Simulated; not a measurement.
Results of a calculation; reference values are marked as such.
Species: Hg. Configuration: [Hg]. Level of theory: scalar-relativistic Kohn-Sham, exchange-only B88, spin-polarised, spherical densities, point nucleus (a radial shooting solver on a logarithmic mesh with Libxc functionals).

Unscreened Slater integrals over Kohn-Sham orbitals (hartree). They are taken over the spin-up orbitals.

integral,value
"F0(6s,6s)",0.33074
"F0(6s,5d)",0.39948
"G2(6s,5d)",0.091225
"F0(6s,5p)",0.42008
"G1(6s,5p)",0.026439
"F0(6s,4f)",0.44040
"G3(6s,4f)",0.0097804
"F0(5d,5d)",0.60457
"F2(5d,5d)",0.30720
"F4(5d,5d)",0.20170
"F0(5d,5p)",0.70149
"F2(5d,5p)",0.34048
"G1(5d,5p)",0.40711
"G3(5d,5p)",0.25126
"F0(5d,4f)",0.79594
"F2(5d,4f)",0.17966
"F4(5d,4f)",0.082641
"G1(5d,4f)",0.055467
"G3(5d,4f)",0.053321
"G5(5d,4f)",0.042975
"F0(5p,5p)",0.86561
"F2(5p,5p)",0.46588
"F0(5p,4f)",1.0692
"F2(5p,4f)",0.33000
"G2(5p,4f)",0.12129
"G4(5p,4f)",0.10383
"F0(4f,4f)",1.8934
"F2(4f,4f)",0.94466
"F4(4f,4f)",0.60251
"F6(4f,4f)",0.43639

Cost: the run behind this took 0.26 s of wall time on one thread (processor not recorded).
